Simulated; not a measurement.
Several starts with the same atoms were relaxed. [cyclohexasilane]+. Multiplicity 2 throughout.

Each start was first relaxed at a cheaper level, as named. Atoms are numbered as in the pre-relaxed start A:

```xyz
18

Si    -1.5389    -1.6205     0.2691
Si    -2.1509     0.6201    -0.2352
Si    -0.4279     1.5235    -1.6005
Si     1.5386     1.6209    -0.2692
Si     2.1511    -0.6194     0.2359
Si     0.4280    -1.5245     1.5999
H     -1.2300    -2.3212    -0.9843
H     -2.6194    -2.3945     0.8824
H     -3.4848     0.7406    -0.8258
H     -2.2154     1.3872     1.0158
H     -0.1917     0.6142    -2.7296
H     -0.7813     2.8059    -2.2114
H      2.6188     2.3954    -0.8824
H      1.2285     2.3218     0.9839
H      3.4846    -0.7386     0.8278
H      2.2176    -1.3865    -1.0151
H      0.1917    -0.6165     2.7301
H      0.7814    -2.8078     2.2089
```
Charge +1, spin multiplicity 2.

Calculation: B3LYP (VWN5)/def2-SVP, unrestricted.

```json
[
 {"": "A", "start": "every atom displaced at random, sigma 0.10 A; pre-relaxed with GFN2-xTB", "first stationary point": "minimum", "final structure": "same bonds", "point group": "Cs", "ΔE (kcal/mol)": "0.0"},
 {"": "B", "start": "bond Si3-H11 stretched by 1.4 A; pre-relaxed with GFN2-xTB", "first stationary point": "minimum", "final structure": "same bonds", "point group": "Cs", "ΔE (kcal/mol)": "0.0"},
 {"": "C", "start": "every atom displaced at random, sigma 0.30 A; pre-relaxed with GFN2-xTB", "first stationary point": "minimum", "final structure": "same bonds", "point group": "Cs", "ΔE (kcal/mol)": "0.0"}
]
```

ΔE is the electronic energy of the final structure above the lowest one found. Bonds are judged by distance (1.2 times the sum of covalent radii, 1.32 for bridging hydrogen, 1.5 where pieces are held stiffly; atoms across a flat four-ring of two O, N, S or halogen bridges, and doubly bridged s-block atoms, are not joined). These are local relaxations, not a global search.
